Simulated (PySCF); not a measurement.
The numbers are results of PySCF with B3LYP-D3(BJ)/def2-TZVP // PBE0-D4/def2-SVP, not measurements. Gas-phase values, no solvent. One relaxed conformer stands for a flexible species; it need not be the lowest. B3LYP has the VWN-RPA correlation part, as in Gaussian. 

Reference species (SMILES): `C[O][In]([O]C)[O]C` (neutral, multiplicity 1).

```yaml
S1 oscillator strength: 0.000
HOMO: -7.40 eV
LUMO: -2.30 eV
```

Changed species: `C[O][In]([O]C)[N](C)C` (1 of 3 OCH3 replaced by N(CH3)2; the reference has 0 of 3 OCH3 replaced by N(CH3)2).

Task: Predict the effect on the S1 oscillator strength, HOMO and LUMO.

Result: the S1 oscillator strength hardly moves; the HOMO increases by 1.37 eV, to -6.03 eV; the LUMO rises by 0.50 eV, to -1.80 eV.
